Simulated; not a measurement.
**Molecular dynamics of Tl16CO2**

Input file:

```yaml
accuracy: low
crystal:
  lattice:
    - [6.92, 0.0, 0.0]
    - [3.46, 5.992896, 0.0]
    - [0.0, 0.0, 22.29881]
  atoms:
    - { symbol: Tl, position: [-0.1666667, 0.3333333, 0.0448454] }
    - { symbol: Tl, position: [0.3333333, 0.3333333, 0.0448454] }
    - { symbol: Tl, position: [-0.1666667, 0.8333333, 0.0448454] }
    - { symbol: Tl, position: [0.3333333, 0.8333333, 0.0448454] }
    - { symbol: Tl, position: [0.0, 0.0, 0.1689] }
    - { symbol: Tl, position: [0.5, 0.0, 0.1689] }
    - { symbol: Tl, position: [0.0, 0.5, 0.1689] }
    - { symbol: Tl, position: [0.5, 0.5, 0.1689] }
    - { symbol: Tl, position: [-0.1666667, 0.3333333, 0.2929546] }
    - { symbol: Tl, position: [0.3333333, 0.3333333, 0.2929546] }
    - { symbol: Tl, position: [-0.1666667, 0.8333333, 0.2929546] }
    - { symbol: Tl, position: [0.3333333, 0.8333333, 0.2929546] }
    - { symbol: Tl, position: [0.0, 0.0, 0.4170092] }
    - { symbol: Tl, position: [0.5, 0.0, 0.4170092] }
    - { symbol: Tl, position: [0.0, 0.5, 0.4170092] }
    - { symbol: Tl, position: [0.5, 0.5, 0.4170092] }
    - { symbol: C, position: [0.1723038, 0.1820166, 0.6312231] }
    - { symbol: O, position: [0.178917, 0.3476881, 0.6357077] }
    - { symbol: O, position: [0.1656905, 0.0163452, 0.6357077] }
basis:
  ecutwfc: 420.0
kpoints:
  mp_grid: { grid: [2, 2, 1] }
hamiltonian:
  xc: pbe
scf:
  occupations: { method: fermi_dirac, width: 0.05 }
  lower_state_search: "off"
md:
  timestep: 1
  n_steps: 500
  ensemble: nve
  initial_velocities: zero
  seed: 254729
  initial_site_velocities:
    - { site: 16, velocity: [0.003203, 0.0, -0.0088] }
    - { site: 17, velocity: [0.003203, 0.0, -0.0088] }
    - { site: 18, velocity: [0.003203, 0.0, -0.0088] }
  constraints: [{ sites: [0, 1, 2, 3] }]
```

Launched with:

```bash
$ dft run input.yaml --threads 4 --pin off --max-ram 10240MiB --backend cpu --events-out ev --progress --plain --runs-dir out
```

It starts from an unrelaxed structure (largest force component 1.32 eV/Å).

Output, in part (step lines):

```
md step     0: t =     0.00 fs  T =   103.2 K  F+E_penalty+E_count = -184489.06616106 eV  E_kin = 0.200007 eV  conserved = -184488.86615374 eV  (10 SCF iters)
md step     1: t =     1.00 fs  T =   103.7 K  F+E_penalty+E_count = -184489.06730577 eV  E_kin = 0.201147 eV  conserved = -184488.86615848 eV  (7 SCF iters)
md step     2: t =     2.00 fs  T =   105.3 K  F+E_penalty+E_count = -184489.07037788 eV  E_kin = 0.204206 eV  conserved = -184488.86617195 eV  (7 SCF iters)
md step     3: t =     3.00 fs  T =   107.8 K  F+E_penalty+E_count = -184489.07516769 eV  E_kin = 0.208975 eV  conserved = -184488.86619236 eV  (7 SCF iters)
md step     4: t =     4.00 fs  T =   111.0 K  F+E_penalty+E_count = -184489.08135497 eV  E_kin = 0.215138 eV  conserved = -184488.86621744 eV  (7 SCF iters)
md step     5: t =     5.00 fs  T =   114.7 K  F+E_penalty+E_count = -184489.08854463 eV  E_kin = 0.222300 eV  conserved = -184488.86624453 eV  (3 SCF iters)
md step     6: t =     6.00 fs  T =   118.6 K  F+E_penalty+E_count = -184489.09630593 eV  E_kin = 0.230035 eV  conserved = -184488.86627112 eV  (2 SCF iters)
md step     7: t =     7.00 fs  T =   122.7 K  F+E_penalty+E_count = -184489.10420791 eV  E_kin = 0.237912 eV  conserved = -184488.86629598 eV  (2 SCF iters)
[... lines left out ...]
md step   500: t =   500.00 fs  T =   368.3 K  F+E_penalty+E_count = -184489.58023887 eV  E_kin = 0.714063 eV  conserved = -184488.86617556 eV  (7 SCF iters)
```

The steps, from the saved trajectory:

```tsv
time (fs)	T (K)	potential energy less start (eV)	conserved less start (meV/atom)
0	103	0.000	0.00
16	135	-0.063	-0.01
32	126	-0.045	-0.01
48	130	-0.051	0.00
64	165	-0.120	-0.02
80	153	-0.097	-0.01
96	180	-0.149	0.00
112	184	-0.156	0.00
128	202	-0.192	-0.01
144	216	-0.219	-0.02
160	195	-0.179	0.00
176	200	-0.189	0.00
192	179	-0.147	-0.01
208	182	-0.153	-0.02
224	146	-0.082	0.00
240	169	-0.129	0.00
256	183	-0.156	-0.01
272	240	-0.266	-0.02
288	259	-0.302	0.00
304	310	-0.400	0.00
320	329	-0.439	-0.01
336	372	-0.522	-0.02
352	363	-0.504	0.00
368	380	-0.538	0.00
384	395	-0.566	-0.01
400	377	-0.530	0.00
416	405	-0.586	-0.01
432	383	-0.543	-0.01
448	386	-0.549	-0.01
464	395	-0.566	-0.01
480	370	-0.518	-0.01
496	387	-0.551	-0.02
```

The run went to its last step. The conserved energy stayed within 0.021 meV per atom of its start (net change -0.0012 meV per atom), so the integration is sound. A run of 0.5 ps of so small a system gives no equilibrium averages. Limits of this set-up: coarse k mesh, slab without dipole correction, no dispersion correction for a molecule that may bind weakly, low accuracy level.

Mean squared displacements from the first frame to the last: Tl 0.29 Å², C 2.81 Å², O 2.83 Å².

Last frame:

```xyz
19
Lattice="6.9200 0.0000 0.0000 3.4600 5.9929 0.0000 0.0000 0.0000 22.2988" Properties=species:S:1:pos:R:3
Tl 0.000 1.998 1.000
Tl 3.460 1.998 1.000
Tl 1.730 4.994 1.000
Tl 5.190 4.994 1.000
Tl 0.003 0.006 4.081
Tl 3.451 -0.007 4.035
Tl 1.721 2.987 4.065
Tl 5.189 2.987 4.081
Tl -0.031 1.995 7.159
Tl 3.466 2.033 7.164
Tl 1.801 4.980 7.115
Tl 5.165 4.973 7.155
Tl 0.062 0.021 10.236
Tl 3.486 -0.015 9.837
Tl 1.723 2.958 10.075
Tl 5.158 2.990 10.258
C 3.147 1.306 15.079
O 4.011 2.116 15.113
O 2.279 0.504 15.176
```

Run time: 25 min on 4 threads of Intel(R) Xeon(R) Platinum 8488C (Sapphire Rapids), on a shared host, peak memory 2.7 GiB.
